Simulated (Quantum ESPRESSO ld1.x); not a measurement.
Es I, configuration [Rn] 5f12 6d0.5 7s0.5 (fractional occupations, a model configuration). Calculated with ld1.x of Quantum ESPRESSO 7.5: Dirac Kohn-Sham, PBE, spin-unpolarised, spherical densities, point nucleus; open shells fill j = l - 1/2 first.

Normalised radial functions P(r) = r R(r) (large component), r in bohr:

```
   r/bohr * 6p1/2, o 6d5/2 (the largest magnitude, 0.981, reaches the edge; | marks zero, & curves that meet)
0.0007208                             &
 0.001033                             &
 0.001469                             o*
 0.002106                             o*
 0.002994                             o*
 0.004257                             o *
 0.006102                             o *
 0.008677                             o  *
  0.01234                             o   *
  0.01768                             o    *
  0.02514                             o    *
  0.03604                             |o *
  0.05125                           * |o
  0.07287                       *     |o
   0.1044                       *     |o
   0.1485                             o *
   0.2112                            o|         *
   0.3027                            o| *
   0.4304                *            |o
   0.6169                     *       |  o
   0.8771                             |o             *
    1.247                          o  |                          *
    1.788                       o     |                   *
    2.542                      o      |       *
    3.643                     o       | *
     5.18                     o       *
    7.366                     o       *
    10.56                      o      *
    15.01                        o    *
    21.35                           o *
     30.6                            o*
```

6p1/2: eigenvalue -32.200 eV, 4 radial nodes at r = 0.0459, 0.137, 0.316, 0.704 bohr, <r> = 1.45 bohr, 90 % of the charge inside 2.11 bohr. 6d5/2 (empty): eigenvalue -0.240 eV, 3 radial nodes at r = 0.143, 0.374, 0.951 bohr, <r> = 8.95 bohr, 90 % of the charge inside 16.5 bohr.

Time and hardware: the run behind this took 1.4 s (wall time) on one thread (processor not recorded).
